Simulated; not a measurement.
Start from `[SiH3][C](=S)[GeH3]` and change one atom or group to get `[SiH3]C=S`.

PBE0-D4/def2-TZVP geometries, multiplicity 1.

Scalar relativity is left out up to krypton.

| property | `[SiH3][C](=S)[GeH3]` |
| --- | --- |
| HOMO–LUMO gap (PBE0/def2-TZVPP) / eV | 3.20 |
| HOMO–LUMO gap (B3LYP/def2-TZVPP) / eV | 2.83 |
| LUMO energy (B3LYP/def2-TZVPP) / eV | -3.25 |
| HOMO–LUMO gap (ωB97M-V/def2-TZVPP) / eV | 7.45 |
| HOMO–LUMO gap (PBE/def2-TZVPP) / eV | 1.20 |
| HOMO energy (PBE/def2-TZVPP) / eV | -5.17 |

(1) Give the same properties after the change, and the shifts. (Estimate.)

Results:

(1) The calculation gave: 
```tsv
property	`[SiH3]C=S`	shift
HOMO–LUMO gap (PBE0/def2-TZVPP) / eV	3.68	0.48
HOMO–LUMO gap (B3LYP/def2-TZVPP) / eV	3.28	0.45
LUMO energy (B3LYP/def2-TZVPP) / eV	-2.98	0.27
HOMO–LUMO gap (ωB97M-V/def2-TZVPP) / eV	8.06	0.61
HOMO–LUMO gap (PBE/def2-TZVPP) / eV	1.54	0.34
HOMO energy (PBE/def2-TZVPP) / eV	-5.28	-0.11
```

With PBE0 the HOMO falls by 0.20 eV and the LUMO rises by 0.29 eV, so the gap widens by about 0.49 eV. PBE moves the HOMO by -0.11 eV and ωB97M-V by -0.27 eV.

B3LYP here is the variant with VWN-RPA as its local correlation; programs differ in this.

Wall times of runs on species here (7 to 10 atoms): PBE0-D4/def2-TZVPP single point (2 runs), 2.4 to 4 s each on 2 to 4 threads; PBE0-D4/def2-TZVP vibrational analysis, 59 s on 2 threads. The processor was Arm Neoverse V1. The hosts were shared, and the program was a development build.
